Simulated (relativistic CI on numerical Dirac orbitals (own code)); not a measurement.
# Slater and spin-orbit integrals, Ds72+

These numbers are calculated, not measured: Dirac-Coulomb-Breit CI, orbitals from a KLI potential per configuration, model QED, unscaled Slater integrals (own radial code, finite nucleus).

Slater integrals F^k, G^k are unscaled and averaged over j, outside the closed core [Ar] 3d10; ζ comes from projecting the Hamiltonian with its Breit term on Σ l·s of the shell.

- 4s2.4p6.4d2: F^2(4d,4d) = 415950, F^4(4d,4d) = 283350, ζ(4d) = 477720 cm⁻¹; <r>(4d) = 0.2376, <r^2>(4d) = 0.06479 (bohr units).
- 4s2.4p6.4d.4f: ζ(4d) = 477340, F^2(4d,4f) = 422210, F^4(4d,4f) = 272600, G^1(4d,4f) = 394400, G^3(4d,4f) = 282910, G^5(4d,4f) = 211280, ζ(4f) = 108070 cm⁻¹; <r>(4d) = 0.2377, <r^2>(4d) = 0.06486, <r>(4f) = 0.2161, <r^2>(4f) = 0.05249 (bohr units).
- 4s2.4p5.4d3: ζ(4p) = 4.4291e+06, F^2(4d,4d) = 415930, F^4(4d,4d) = 283340, F^2(4p,4d) = 414320, G^1(4p,4d) = 504180, G^3(4p,4d) = 323380, ζ(4d) = 476960 cm⁻¹; <r>(4p) = 0.2356, <r^2>(4p) = 0.06344, <r>(4d) = 0.2376, <r^2>(4d) = 0.06479 (bohr units).

Q: Give the Racah parameters of the d shell in 4s2.4p6.4d2.

A: B = F²/49 − 5F⁴/441 = 5276 cm⁻¹ and C = 35F⁴/441 = 22488 cm⁻¹.

Averages of the first 10 configurations, taken without configuration mixing, which lowers the lowest level and can move excited configurations by several eV; other configurations of the list can lie among them:

```
 Configuration  Parity  States  Average energy above the lowest level (eV)
   4s2.4p6.4d2    even      45                                       185.3
 4s2.4p6.4d.4f     odd     140                                       625.4
   4s2.4p5.4d3     odd     720                                       859.7
4s2.4p5.4d2.4f    even    3780                                      1295.7
    4s.4p6.4d3    even     240                                      1642.9
 4s.4p6.4d2.4f     odd    1260                                      2079.0
 4s2.4p6.4f.5s     odd      28                                      2057.7
 4s2.4p6.4d.5s    even      20                                      1618.8
 4s2.4p6.4d.5p     odd      60                                      1972.2
   4s2.4p6.4f2    even      91                                      1070.6
```

Run time: the calculation behind this took 3 s of wall time on one thread of AMD EPYC 7R43 (Zen 3). The host was shared with other jobs, which can slow a run.
